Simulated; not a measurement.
Correlation energies of `FC(=C=S)[O][GeH3]` by basis set

```xyz
9

F    -0.7094   -0.9211    1.6963
C     0.2860   -0.8106    0.7985
C     0.8655   -1.8982    0.3384
S     1.5912   -3.1650   -0.1938
O     0.6140    0.4276    0.4730
Ge   -0.4839    1.4164   -0.5942
H    -0.8780    0.5114   -1.7673
H    -1.6921    1.8476    0.2435
H     0.4066    2.5918   -0.9944
```

Total charge 0; spin multiplicity 1. Correlated methods include outer-core shells of Ge, which these sets cover unevenly. Scalar relativity is left out up to krypton. The geometry is a stationary point of PBE0-D4/def2-TZVP. It is one conformer, not always the lowest. Frozen core, restricted reference.

```
     basis      HF (Eh)  MP2 corr.
  def2-SVP  -2724.01726   -0.97200
def2-TZVPP  -2724.72853   -1.20590
def2-QZVPP  -2724.79284   -1.54605
```

(1) Estimate the CCSD correlation energy and the (T) correction in each basis where they were run (hartree).

Answers

(1) 
```json
{"basis": "def2-SVP", "CCSD corr.": "-1.00243", "(T)": "-0.03390"}
{"basis": "def2-TZVPP", "CCSD corr.": "-1.23083", "(T)": "-0.05537"}
```

Wall-clock times of runs on this molecule (9 atoms): PBE0-D4/def2-SVP single point, 1.4 s; PBE0-D4/def2-QZVPP single point, 11 s; MP2/def2-QZVPP single point, 29 s; PBE0-D4/def2-TZVP relaxation, 5.3 min. They ran on 4 threads of Arm Neoverse V2. The hosts were shared with other jobs. The program was a development build.
